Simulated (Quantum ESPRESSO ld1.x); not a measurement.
Ta+, 72 electrons, occupied as [Xe] 4f14 5d3 6s1 (the NIST ground configuration). Method: Dirac Kohn-Sham, BLYP, spin-unpolarised, spherical densities, point nucleus; open shells fill j = l - 1/2 first; computed with ld1.x of Quantum ESPRESSO 7.5.

Radial electron density D(r) = 4 pi r^2 rho(r):

r (bohr)   D(r) (e/bohr)
0.0008004          5.244
0.001085           8.411
0.00147            13.29
0.001992           20.60
0.0027             31.05
0.003659           45.13
0.004959           62.45
0.006721           80.91
0.009109           96.26
0.01235            103.1
0.01673            99.36
0.02268            91.89
0.03073            95.85
0.04165            117.0
0.05645            133.0
0.0765             119.1
0.1045             102.7
0.1416             117.8
0.192              110.5
0.2602             68.41
0.3526             66.50
0.4778             70.02
0.6476             41.23
0.8777             21.07
1.19               13.13
1.612              6.436
2.185              2.531
2.961              1.069
4.013             0.3667
5.439            0.06486
7.371           0.004238

D(r) has 4 maxima, at r = 0.0127, 0.0574, 0.160, 0.427 bohr, and minima at 0.0248, 0.104, 0.303 bohr, inside which lie 2.01, 11.12, 29.93 electrons.

Time and hardware: the calculation behind this took 0.81 s of wall time on one thread (processor not recorded).
